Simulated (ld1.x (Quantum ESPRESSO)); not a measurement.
## Building the TM potential for gold (LDA (PZ), scalar-relativistic).

| Property | Result |
| --- | --- |
| Element | Au (Z = 79) |
| Generator | ld1.x (Quantum ESPRESSO) 7.5 |
| Type | norm-conserving Troullier–Martins (Kleinman–Bylander form) |
| Functional | LDA (PZ) |
| Relativity | scalar-relativistic |
| Frozen core | [Kr] 4d10 4f14 |
| Valence charge | 19 |
| Reference configuration | 5s2 5p6 5d10 6s1 6p0 |
| Partial waves | 5p (bound): rc 1.45 bohr; 5d (bound): rc 2.10 bohr; 5s (bound): rc 1.20 bohr |
| Local potential | the s channel |
| Core correction | Bessel-smoothed model core, default radius (core density twice the valence density) |

Occupied shells without a wave of their own: 6s. They enter only through the test configuration that unscreens the potential, and ld1.x also counts them in the model core charge.

All-electron outer shells of the reference configuration (LDA (PZ), scalar-relativistic, ld1.x):

| shell | level (eV) | outermost node (bohr) | outermost maximum (bohr) |
| --- | --- | --- | --- |
| 4d | -325.88 | 0.20 | 0.41 |
| 5s | -108.78 | 0.48 | 0.84 |
| 4f | -81.59 | – | 0.37 |
| 5p | -60.06 | 0.52 | 0.96 |
| 5d | -7.12 | 0.56 | 1.21 |
| 6s | -6.09 | 1.11 | 2.32 |
| 6p | -0.89 | 1.32 | 3.51 |

Problem. Does the generator finish with these settings?

Solution. Yes, a potential is produced.

Problem. Estimate the cutoffs (Ry, on a coarse ladder) from which the occupation-weighted sum of valence levels, in a spherical-Bessel basis at the reference potential, stays within 10 and 1 mRy of its value at 400 Ry.

Solution. 110 Ry and 200 Ry.

Problem. What does a ghost test show?

Solution. No extra level below or beside the all-electron valence levels (p, d, s, f tested).

Problem. Which valence shell sets the plane-wave cutoff?

Solution. 5s: its level needs 180 Ry to come within 1 mRy, against 110 Ry for 6s.

Problem. Tests: 5s2 5p6 5d10 6s0 6p0; 5s2 5p6 5d9 6s0 6p0; 5s2 5p6 5d8 6s0 6p0; 5s2 5p6 5d9 6s1 6p0; 5s2 5p6 5d10 6s0 6p1; 5s2 5p6 5d7 6s0 6p0; 5s2 5p6 5d9 6s2 6p0. Which has the largest error in its energy relative to the reference configuration, and how large is it?

Solution. 5s2 5p6 5d7 6s0 6p0, with -1994 meV (all-electron minus pseudo) on +113.44 eV.

ld1.x takes every shell without a wave as core, so the model core holds the 6s electrons as well and exchange and correlation see them twice. This cancels in the reference configuration, but the file is broken for other ones, and its errors say nothing about a proper core correction.

Time and hardware: the calculation behind this took 4.6 s (wall time) on one thread (processor not recorded).
